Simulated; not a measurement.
Values are calculated unless marked as measured or tabulated.
Dispersion coefficients C6 (hartree bohr^6) between ground-configuration atoms and ions, from the Casimir-Polder integral (3/pi) of alpha_A(iw) alpha_B(iw). Level of theory: scalar-relativistic Kohn-Sham, exchange-only LDA, spin-polarised, spherical densities, finite nucleus; open shells are filled with parallel spins first (spin-orbit coupling, left out, can overturn this in heavy ions); Fermi nuclear charge, rms radius of each element as measured or else 0.836 A^(1/3) + 0.57 fm (a radial shooting solver on a logarithmic mesh with Libxc functionals). Response by self-consistent Sternheimer equations with the Hartree and adiabatic exchange-only LDA kernel, the relativistic mass of each level held fixed and spin-orbit coupling left out. For heavy and open-shell atoms this level of theory can miss by tens of per cent.

C6,K2+,Kr+,Ta,Kr2+,Ba+,Rn
K2+,14.06,,,,,
Kr+,30.99,70.76,,,,
Ta,98.26,243.5,1107,,,
Kr2+,22.95,51.64,171.6,37.91,,
Ba+,94.38,236.7,1168,165.9,1289,
Rn,76.08,179.9,689.5,129.4,686.8,477.7

Static polarisabilities (bohr^3): K2+ ([Ne] 3s2 3p5) 4.079, Kr+ ([Ar] 3d10 4s2 4p5) 11.33, Ta ([Xe] 4f14 5d3 6s2) 86.74, Kr2+ ([Ar] 3d10 4s2 4p4) 7.601, Ba+ ([Xe] 6s1) 120.8, Rn ([Rn]) 38.18. The combination rule 2 Ca Cb / ((alpha_b/alpha_a) Ca + (alpha_a/alpha_b) Cb) gives 73.56 for K2+-Rn, against 76.08 from the integral.

Timing: 6 timed runs behind this took 0.6 to 2.3 s of wall time each (median 1.4 s), on one thread (processor not recorded).
